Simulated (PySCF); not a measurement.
PySCF job for CH₅FGeO, SMILES [F][GeH2][O]C, PBE/def2-TZVP. The structure is a stationary point at PBE0-D3(BJ)/def2-SVP. Other conformers were not sampled.

```python
import numpy as np
from pyscf import gto, scf, dft, lo
from pyscf.data import radii
from pyscf.prop.polarizability import rks as pol

mol = gto.M(
    atom='''
    Ge    0.55307365    0.06195619   -0.30308594
    F     0.86060780    0.86667670    1.21130287
    O    -0.88683792   -0.92824518   -0.09662601
    C    -2.14130964   -0.34327264    0.14080683
    H     1.70624979   -0.90116969   -0.57236397
    H     0.29480852    1.18577961   -1.31841048
    H    -2.20916097    0.08962007    1.15440568
    H    -2.38226474    0.45372298   -0.58872241
    H    -2.91089844   -1.12504388    0.05028264
    ''',
    basis='def2-TZVP',
    charge=0,
    spin=0,
    max_memory=1600,
    verbose=4,
)
mf = dft.RKS(mol, xc='pbe').density_fit(auxbasis='def2-universal-jkfit')
mf.grids.level = 3
mf.conv_tol = 1e-10
mf.max_cycle = 100
mf.kernel()
mf.analyze()

dm = mf.make_rdm1()
dma, dmb = (dm[0], dm[1]) if dm.ndim == 3 else (dm / 2, dm / 2)
S, Zs, sl = mol.intor('int1e_ovlp'), mol.atom_charges(), mol.aoslice_by_atom()[:, 2:]
def atom_sum(d, blocks=sl):
    return np.array([d[p0:p1].sum() for p0, p1 in blocks])
pop = {'Mulliken': (atom_sum(np.diag(dma @ S)), atom_sum(np.diag(dmb @ S)))}
for name, c in (('lowdin', lo.orth_ao(mol, 'lowdin', pre_orth_ao=None)), ('meta_lowdin', lo.orth_ao(mol, 'meta_lowdin'))):
    c = S @ c
    pop[name] = (atom_sum(np.diag(c.T @ dma @ c)), atom_sum(np.diag(c.T @ dmb @ c)))
orbo = mf.mo_coeff[:, mf.mo_occ > 0]
c = S @ lo.vec_lowdin(lo.iao.iao(mol, orbo), S)
ref = lo.iao.reference_mol(mol).aoslice_by_atom()[:, 2:]
pop['IAO'] = (atom_sum(np.diag(c.T @ dma @ c), ref), atom_sum(np.diag(c.T @ dmb @ c), ref))
for name, (a, b) in pop.items():
    print(name, 'charges', (Zs - a - b).round(4), 'spin', (a - b).round(4))
PS, RS = (dma + dmb) @ S, (dma - dmb) @ S
mayer = np.array([[(PS[a:b, c:d] * PS[c:d, a:b].T + RS[a:b, c:d] * RS[c:d, a:b].T).sum() for c, d in sl] for a, b in sl])
c = S @ lo.orth_ao(mol, 'lowdin', pre_orth_ao=None)
wa, wb = c.T @ dma @ c, c.T @ dmb @ c
wiberg = np.array([[2 * (wa[a:b, e:f]**2 + wb[a:b, e:f]**2).sum() for e, f in sl] for a, b in sl])
for i in range(mol.natm):
    for j in range(i):
        if max(mayer[i, j], wiberg[i, j]) > 0.1:
            print(f'bond order {mol.atom_symbol(j)}{j + 1}-{mol.atom_symbol(i)}{i + 1}: Mayer {mayer[i, j]:.3f}, Wiberg (Lowdin) {wiberg[i, j]:.3f}')
# multipoles about the centre of nuclear charge
Zn = np.array([gto.charge(mol.atom_pure_symbol(i)) for i in range(mol.natm)])
O = Zn @ mol.atom_coords() / Zn.sum()
R = mol.atom_coords() - O
with mol.with_common_orig(O):
    r, rr = mol.intor('int1e_r'), mol.intor('int1e_rr').reshape(3, 3, mol.nao, mol.nao)
dip = (Zs @ R - np.einsum('xij,ij->x', r, dma + dmb)) * 2.541746473
q2 = np.einsum('a,ax,ay->xy', Zs, R, R) - np.einsum('xyij,ij->xy', rr, dma + dmb)
quad = (1.5 * q2 - 0.5 * np.trace(q2) * np.eye(3)) * 1.3450342
print('dipole / D', dip.round(4), 'traceless quadrupole (Buckingham) / D A', quad.round(4))
# charges fitted to the electrostatic potential on shells of 1.4 to 2.0 van der Waals radii
rv = radii.VDW[Zn]
leb = dft.LebedevGrid.MakeAngularGrid(50)[:, :3]
pts = np.vstack([p for s in (1.4, 1.6, 1.8, 2.0) for i in range(mol.natm) for p in [mol.atom_coord(i) + s * rv[i] * leb]
                 for p in [p[(np.linalg.norm(p[:, None] - mol.atom_coords(), axis=2) >= s * rv - 1e-6).all(1)]]])
A = 1 / np.linalg.norm(pts[:, None] - mol.atom_coords(), axis=2)
V = A @ Zs - np.hstack([np.einsum('gij,ij->g', mol.intor('int1e_grids', grids=p), dma + dmb) for p in np.array_split(pts, 40)])
n = mol.natm
esp = np.linalg.solve(np.block([[A.T @ A, np.ones((n, 1))], [np.ones((1, n)), np.zeros((1, 1))]]), np.r_[A.T @ V, mol.charge])[:n]
print('ESP charges', esp.round(4))
p = pol.Polarizability(mf)
p.max_cycle_cphf = 60
try:
    alpha = p.polarizability()
except RuntimeError as err:
    print('polarisability failed:', err)
```

Program output:

```
PySCF version 2.14.0

[INPUT] verbose = 4
[INPUT] num. atoms = 9
[INPUT] num. electrons = 60
[INPUT] charge = 0
[INPUT] spin (= nelec alpha-beta = 2S) = 0
[INPUT] symmetry False subgroup None
[INPUT] Mole.unit = angstrom
[INPUT] Symbol           X                Y                Z      unit          X                Y                Z       unit  Magmom
[INPUT]  1 Ge     0.553073650000   0.061956190000  -0.303085940000 AA    1.045157725214   0.117080230822  -0.572749418806 Bohr   0.0
[INPUT]  2 F      0.860607800000   0.866676700000   1.211302870000 AA    1.626313042664   1.637781601542   2.289030678200 Bohr   0.0
[INPUT]  3 O     -0.886837920000  -0.928245180000  -0.096626010000 AA   -1.675880785679  -1.754129166648  -0.182596695409 Bohr   0.0
[INPUT]  4 C     -2.141309640000  -0.343272640000   0.140806830000 AA   -4.046488767491  -0.648691275656   0.266086345168 Bohr   0.0
[INPUT]  5 H      1.706249790000  -0.901169690000  -0.572363970000 AA    3.224344803197  -1.702963905859  -1.081611146869 Bohr   0.0
[INPUT]  6 H      0.294808520000   1.185779610000  -1.318410480000 AA    0.557107361988   2.240798706994  -2.491434726956 Bohr   0.0
[INPUT]  7 H     -2.209160970000   0.089620070000   1.154405680000 AA   -4.174709198378   0.169357387564   2.181510571842 Bohr   0.0
[INPUT]  8 H     -2.382264740000   0.453722980000  -0.588722410000 AA   -4.501827914808   0.857412168622  -1.112524118294 Bohr   0.0
[INPUT]  9 H     -2.910898440000  -1.125043880000   0.050282640000 AA   -5.500800828024  -2.126024811318   0.095020418420 Bohr   0.0

nuclear repulsion = 308.135375731941
number of shells = 69
number of NR pGTOs = 278
number of NR cGTOs = 171
basis = def2-TZVP
ecp = {}


[settings echo left out]
init E= -2292.29413110466
  HOMO = -0.328514346331423  LUMO = -0.0456986818787437  gap/eV = 7.69581
cycle= 1 E= -2292.54056100419  delta_E= -0.246  |g|= 1.32  |ddm|= 2.23
  HOMO = -0.0882510262247815  LUMO = -0.0203541943246187  gap/eV = 1.84757
[...]
MO #92  energy= 1.81637335184483   occ= 0
MO #93  energy= 1.82049763004442   occ= 0
MO #94  energy= 1.89229131310249   occ= 0
MO #95  energy= 1.92816029623121   occ= 0
MO #96  energy= 1.97192797138036   occ= 0
MO #97  energy= 1.98838627026664   occ= 0
MO #98  energy= 2.00969707691969   occ= 0
MO #99  energy= 2.03951132448473   occ= 0
MO #100 energy= 2.07785102385819   occ= 0
MO #101 energy= 2.16320762817999   occ= 0
MO #102 energy= 2.18519354002423   occ= 0
MO #103 energy= 2.20958106506121   occ= 0
MO #104 energy= 2.2134846835336    occ= 0
MO #105 energy= 2.2506345276407    occ= 0
MO #106 energy= 2.28714156159341   occ= 0
MO #107 energy= 2.32095088264338   occ= 0
MO #108 energy= 2.34516598088409   occ= 0
MO #109 energy= 2.40065588998863   occ= 0
MO #110 energy= 2.42160476572515   occ= 0
MO #111 energy= 2.43559249932258   occ= 0
MO #112 energy= 2.46890616862605   occ= 0
MO #113 energy= 2.51922957324526   occ= 0
MO #114 energy= 2.59109183388955   occ= 0
MO #115 energy= 2.59496189044569   occ= 0
MO #116 energy= 2.61906499924086   occ= 0
MO #117 energy= 2.6936969232968    occ= 0
MO #118 energy= 2.71432667074698   occ= 0
MO #119 energy= 2.76320495700397   occ= 0
MO #120 energy= 2.81162289889252   occ= 0
MO #121 energy= 2.82461888621219   occ= 0
MO #122 energy= 2.85622089886911   occ= 0
MO #123 energy= 2.95791190895697   occ= 0
MO #124 energy= 3.03335185352929   occ= 0
MO #125 energy= 3.09668830825991   occ= 0
MO #126 energy= 3.19797413176559   occ= 0
MO #127 energy= 3.20719272986545   occ= 0
MO #128 energy= 3.24147358648091   occ= 0
MO #129 energy= 3.31626568311349   occ= 0
MO #130 energy= 3.35272560224427   occ= 0
MO #131 energy= 3.35479170944652   occ= 0
MO #132 energy= 3.39659919448788   occ= 0
MO #133 energy= 3.43142390872713   occ= 0
MO #134 energy= 3.46697597953985   occ= 0
MO #135 energy= 3.51431225960638   occ= 0
MO #136 energy= 3.91059262295036   occ= 0
MO #137 energy= 4.03637023771909   occ= 0
MO #138 energy= 4.09901527139064   occ= 0
MO #139 energy= 4.18084668613816   occ= 0
MO #140 energy= 4.21954649133741   occ= 0
MO #141 energy= 4.37459164135209   occ= 0
MO #142 energy= 4.49453867384795   occ= 0
MO #143 energy= 4.79404549181688   occ= 0
MO #144 energy= 5.07347101890256   occ= 0
MO #145 energy= 5.09362305326497   occ= 0
MO #146 energy= 5.23231460847637   occ= 0
MO #147 energy= 5.26869924564203   occ= 0
MO #148 energy= 5.60649754700972   occ= 0
MO #149 energy= 5.63670832836143   occ= 0
MO #150 energy= 5.81508678309837   occ= 0
MO #151 energy= 5.86830511388857   occ= 0
MO #152 energy= 6.40021226000361   occ= 0
MO #153 energy= 6.47746103440215   occ= 0
MO #154 energy= 6.61542813237764   occ= 0
MO #155 energy= 6.75474110476758   occ= 0
MO #156 energy= 6.75665683015231   occ= 0
MO #157 energy= 6.75873768658599   occ= 0
MO #158 energy= 6.77013998880556   occ= 0
MO #159 energy= 6.79822607189566   occ= 0
MO #160 energy= 6.8040678123455    occ= 0
MO #161 energy= 6.83579648330279   occ= 0
MO #162 energy= 6.89666945772013   occ= 0
MO #163 energy= 6.99690103826401   occ= 0
MO #164 energy= 8.15405005734682   occ= 0
MO #165 energy= 8.16265702043776   occ= 0
MO #166 energy= 8.39160631214635   occ= 0
MO #167 energy= 8.41829439879704   occ= 0
MO #168 energy= 8.72129624524846   occ= 0
MO #169 energy= 22.0348371605484   occ= 0
MO #170 energy= 43.4352030830846   occ= 0
MO #171 energy= 56.458161136931    occ= 0
 ** Mulliken pop on meta-lowdin orthogonal AOs  **
 ** Mulliken pop  **
pop of  0 Ge 1s           1.99998
pop of  0 Ge 2s           1.99965
pop of  0 Ge 3s           1.99889
pop of  0 Ge 4s           1.08483
pop of  0 Ge 5s           0.00829
pop of  0 Ge 6s           0.00107
pop of  0 Ge 2px          1.99995
pop of  0 Ge 2py          1.99995
pop of  0 Ge 2pz          1.99995
pop of  0 Ge 3px          1.99978
pop of  0 Ge 3py          1.99979
pop of  0 Ge 3pz          1.99978
pop of  0 Ge 4px          0.62960
pop of  0 Ge 4py          0.68865
pop of  0 Ge 4pz          0.53819
pop of  0 Ge 5px          0.01098
pop of  0 Ge 5py          0.01470
pop of  0 Ge 5pz          0.01399
pop of  0 Ge 6px          0.00017
pop of  0 Ge 6py          0.00021
pop of  0 Ge 6pz          0.00019
pop of  0 Ge 3dxy         1.99868
pop of  0 Ge 3dyz         1.99897
pop of  0 Ge 3dz^2        1.99897
pop of  0 Ge 3dxz         1.99924
pop of  0 Ge 3dx2-y2      1.99907
pop of  0 Ge 4dxy         0.00527
pop of  0 Ge 4dyz         0.00683
pop of  0 Ge 4dz^2        0.00426
pop of  0 Ge 4dxz         0.00625
pop of  0 Ge 4dx2-y2      0.00395
pop of  0 Ge 5dxy         0.00127
pop of  0 Ge 5dyz         0.00189
pop of  0 Ge 5dz^2        0.00146
pop of  0 Ge 5dxz         0.00313
pop of  0 Ge 5dx2-y2      0.00184
pop of  0 Ge 6dxy         0.00041
pop of  0 Ge 6dyz         0.00040
pop of  0 Ge 6dz^2        0.00035
pop of  0 Ge 6dxz         0.00029
pop of  0 Ge 6dx2-y2      0.00058
pop of  0 Ge 4f-3         0.00066
pop of  0 Ge 4f-2         0.00107
pop of  0 Ge 4f-1         0.00092
pop of  0 Ge 4f+0         0.00110
pop of  0 Ge 4f+1         0.00038
pop of  0 Ge 4f+2         0.00037
pop of  0 Ge 4f+3         0.00042
pop of  1 F 1s            1.99995
pop of  1 F 2s            1.87850
pop of  1 F 3s            0.00260
pop of  1 F 4s            0.00045
pop of  1 F 5s            0.00004
pop of  1 F 2px           1.92531
pop of  1 F 2py           1.89597
pop of  1 F 2pz           1.77781
pop of  1 F 3px           0.00223
pop of  1 F 3py           0.00189
pop of  1 F 3pz           0.00121
pop of  1 F 4px           0.00011
pop of  1 F 4py           0.00019
pop of  1 F 4pz           0.00038
pop of  1 F 3dxy          0.00031
pop of  1 F 3dyz          0.00176
pop of  1 F 3dz^2         0.00180
pop of  1 F 3dxz          0.00103
pop of  1 F 3dx2-y2       0.00032
pop of  1 F 4dxy          0.00005
pop of  1 F 4dyz          0.00030
pop of  1 F 4dz^2         0.00030
pop of  1 F 4dxz          0.00015
pop of  1 F 4dx2-y2       0.00005
pop of  1 F 4f-3          0.00000
pop of  1 F 4f-2          0.00002
pop of  1 F 4f-1          0.00006
pop of  1 F 4f+0          0.00004
pop of  1 F 4f+1          0.00002
pop of  1 F 4f+2          0.00002
pop of  1 F 4f+3          0.00000
pop of  2 O 1s            1.99993
pop of  2 O 2s            1.64378
pop of  2 O 3s            0.00343
pop of  2 O 4s            0.00067
pop of  2 O 5s            0.00007
pop of  2 O 2px           1.34260
pop of  2 O 2py           1.70859
pop of  2 O 2pz           1.82785
pop of  2 O 3px           0.00320
pop of  2 O 3py           0.00414
pop of  2 O 3pz           0.00503
pop of  2 O 4px           0.00033
pop of  2 O 4py           0.00049
pop of  2 O 4pz           0.00025
pop of  2 O 3dxy          0.00300
pop of  2 O 3dyz          0.00171
pop of  2 O 3dz^2         0.00191
pop of  2 O 3dxz          0.00031
pop of  2 O 3dx2-y2       0.00143
pop of  2 O 4dxy          0.00026
pop of  2 O 4dyz          0.00015
pop of  2 O 4dz^2         0.00026
pop of  2 O 4dxz          0.00007
pop of  2 O 4dx2-y2       0.00008
pop of  2 O 4f-3          0.00024
pop of  2 O 4f-2          0.00004
pop of  2 O 4f-1          0.00007
pop of  2 O 4f+0          0.00013
pop of  2 O 4f+1          0.00018
pop of  2 O 4f+2          0.00007
pop of  2 O 4f+3          0.00008
pop of  3 C 1s            1.99985
pop of  3 C 2s            1.01952
pop of  3 C 3s            0.00350
pop of  3 C 4s            0.00124
pop of  3 C 5s            0.00009
pop of  3 C 2px           0.86259
pop of  3 C 2py           1.09008
pop of  3 C 2pz           1.13367
pop of  3 C 3px           0.00489
pop of  3 C 3py           0.00450
pop of  3 C 3pz           0.00322
pop of  3 C 4px           0.00084
pop of  3 C 4py           0.00031
pop of  3 C 4pz           0.00031
pop of  3 C 3dxy          0.00220
pop of  3 C 3dyz          0.00155
pop of  3 C 3dz^2         0.00137
pop of  3 C 3dxz          0.00263
pop of  3 C 3dx2-y2       0.00204
pop of  3 C 4dxy          0.00034
pop of  3 C 4dyz          0.00014
pop of  3 C 4dz^2         0.00010
pop of  3 C 4dxz          0.00004
pop of  3 C 4dx2-y2       0.00005
pop of  3 C 4f-3          0.00047
pop of  3 C 4f-2          0.00006
pop of  3 C 4f-1          0.00089
pop of  3 C 4f+0          0.00036
pop of  3 C 4f+1          0.00013
pop of  3 C 4f+2          0.00002
pop of  3 C 4f+3          0.00027
pop of  4 H 1s            1.04200
pop of  4 H 2s            0.00514
pop of  4 H 3s            0.00062
pop of  4 H 2px           0.00169
pop of  4 H 2py           0.00122
pop of  4 H 2pz           0.00014
pop of  5 H 1s            1.06520
pop of  5 H 2s            0.00508
pop of  5 H 3s            0.00108
pop of  5 H 2px           0.00023
pop of  5 H 2py           0.00171
pop of  5 H 2pz           0.00114
pop of  6 H 1s            0.88166
pop of  6 H 2s            0.00464
pop of  6 H 3s            0.00276
pop of  6 H 2px           0.00019
pop of  6 H 2py           0.00017
pop of  6 H 2pz           0.00070
pop of  7 H 1s            0.89547
pop of  7 H 2s            0.00421
pop of  7 H 3s            0.00258
pop of  7 H 2px           0.00021
pop of  7 H 2py           0.00041
pop of  7 H 2pz           0.00043
pop of  8 H 1s            0.86596
pop of  8 H 2s            0.00473
pop of  8 H 3s            0.00271
pop of  8 H 2px           0.00034
pop of  8 H 2py           0.00045
pop of  8 H 2pz           0.00008
 [note: PySCF takes these on meta-Lowdin orbitals]
 ** Mulliken atomic charges  **
charge of    0Ge =      0.97343
charge of    1F =     -0.49288
charge of    2O =     -0.55035
charge of    3C =     -0.13726
charge of    4H =     -0.05081
charge of    5H =     -0.07444
charge of    6H =      0.10988
charge of    7H =      0.09670
charge of    8H =      0.12573
Dipole moment(X, Y, Z, Debye): -0.56456,  0.09194, -1.60189
Mulliken charges [ 0.5428 -0.3478 -0.3355 -0.2127  0.0076 -0.014   0.1272  0.1048  0.1274] spin [0. 0. 0. 0. 0. 0. 0. 0. 0.]
lowdin charges [ 0.3465 -0.1377 -0.0141 -0.4005 -0.053  -0.0596  0.1065  0.1004  0.1115] spin [0. 0. 0. 0. 0. 0. 0. 0. 0.]
meta_lowdin charges [ 0.9734 -0.4929 -0.5503 -0.1373 -0.0508 -0.0744  0.1099  0.0967  0.1257] spin [0. 0. 0. 0. 0. 0. 0. 0. 0.]
IAO charges [ 1.0762 -0.5137 -0.5726 -0.2172 -0.0825 -0.1069  0.1374  0.1227  0.1565] spin [0. 0. 0. 0. 0. 0. 0. 0. 0.]
bond order Ge1-F2: Mayer 0.982, Wiberg (Lowdin) 1.519
bond order Ge1-O3: Mayer 1.083, Wiberg (Lowdin) 1.439
bond order Ge1-C4: Mayer 0.037, Wiberg (Lowdin) 0.198
bond order O3-C4: Mayer 0.999, Wiberg (Lowdin) 1.589
bond order Ge1-H5: Mayer 0.908, Wiberg (Lowdin) 0.947
bond order Ge1-H6: Mayer 0.885, Wiberg (Lowdin) 0.936
bond order C4-H7: Mayer 0.964, Wiberg (Lowdin) 0.939
bond order C4-H8: Mayer 0.959, Wiberg (Lowdin) 0.934
bond order C4-H9: Mayer 0.962, Wiberg (Lowdin) 0.936
dipole / D [-0.5646  0.0919 -1.6019] traceless quadrupole (Buckingham) / D A [[ 5.2353 -2.0583 -3.3646]
 [-2.0583 -3.2118 -2.338 ]
 [-3.3646 -2.338  -2.0234]]
ESP charges [ 0.5178 -0.2821 -0.3008 -0.1911 -0.0233 -0.041   0.118   0.0881  0.1143]
Isotropic polarizability 46.0984816077
Polarizability anisotropy 11.3790291781
```

The calculation finished and met its thresholds. The polarizability is in bohr³. The anisotropy that PySCF prints uses only the diagonal elements of the tensor in the input frame; the off-diagonal elements are not zero here, so the rotationally invariant anisotropy is somewhat larger.

Cost: very roughly 26 core-seconds.
